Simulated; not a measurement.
Input (PBE0/def2-QZVPP):
A basis named .json is the Basis Set Exchange file of that set.

Input:
```yaml
crystal:
  periodic: [false, false, false]
  atoms:
    - {symbol: C, position_ang: [2.37670206, -0.18829342, 0.16092664]}
    - {symbol: C, position_ang: [1.05012325, -0.33861523, 0.17863957]}
    - {symbol: C, position_ang: [0.11737306, 0.67394466, -0.27970893]}
    - {symbol: C, position_ang: [-1.21880811, 0.58815622, -0.28949546]}
    - {symbol: C, position_ang: [-2.06072487, -0.56035954, 0.16512351]}
    - {symbol: H, position_ang: [3.04138884, -0.96627312, 0.51130380]}
    - {symbol: H, position_ang: [2.83644393, 0.72204222, -0.20654446]}
    - {symbol: H, position_ang: [0.63861631, -1.26826439, 0.55589908]}
    - {symbol: H, position_ang: [0.56935984, 1.58966058, -0.64971164]}
    - {symbol: H, position_ang: [-1.76985071, 1.44349385, -0.66853726]}
    - {symbol: H, position_ang: [-2.74261467, -0.24588182, 0.96087039]}
    - {symbol: H, position_ang: [-2.68713170, -0.92581334, -0.65410846]}
    - {symbol: H, position_ang: [-1.47420414, -1.39796017, 0.53791661]}
basis:
  gaussian:
    orbitals: def2-QZVPP.json
hamiltonian:
  xc: {name: PBE0}
```

End of the output:

```
integrals: 0.65 GiB planned
1363 factors; their error is unknown
mean field: 5.59 GiB planned
mean field evaluation 1: about -5299.2346 eV, gradient 6.7e1 eV
mean field evaluation 2: about -5296.8852 eV, gradient 7.2e1 eV
mean field evaluation 4: about -5310.0468 eV, gradient 6.3e0 eV
mean field evaluation 8: about -5310.1355 eV, gradient 1.2e-1 eV
mean field evaluation 16: about -5310.1369 eV, gradient 1.3e-4 eV
mean field -5310.13687361 eV, -195.1439307650 hartree, gradient 4.9e-5 eV, S^2 0.000000; 0 other end points of the search recorded, 0 dependent functions left out
reference -5310.13691519 eV, -195.1439322932 hartree; 19, 19 occupied and 506, 506 virtual orbitals, 1363 factors
Total energy: -5310.13691519 eV, -195.1439322932 hartree
```
